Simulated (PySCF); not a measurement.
All values below come from PBE-D3(BJ)/def2-TZVP // B3LYP-D3(BJ)/def2-TZVP run with PySCF 2.14.0. Gas-phase values, no solvent. Delta-SCF ions had no search for a lower state. Excitations are Tamm–Dancoff values on a coarser integration grid. The basis has no diffuse functions, so Rydberg states are missing or too high.

Reference species (SMILES): `ClC1=CC=C[SiH2]1` (neutral, multiplicity 1).

| Quantity | Value |
|---|---|
| vertical ionisation energy (Delta-SCF) | 8.48 eV |
| HOMO–LUMO gap | 3.03 eV |
| dipole moment | 1.52 D |
| S1 excitation (TDA) | 4.10 eV |

Changed species: `C1C(Cl)=C[SiH2]C=1`.

**Question.** Predict the effect on the vertical ionisation energy (Delta-SCF), HOMO–LUMO gap, dipole moment and S1 excitation (TDA).

**Answer.** the vertical ionisation energy (Delta-SCF) goes up by 0.28 eV, to 8.76 eV; the HOMO–LUMO gap goes up by 0.27 eV, to 3.30 eV; the dipole moment decreases by 0.39 D, to 1.13 D; the S1 excitation (TDA) increases by 0.20 eV, to 4.30 eV.
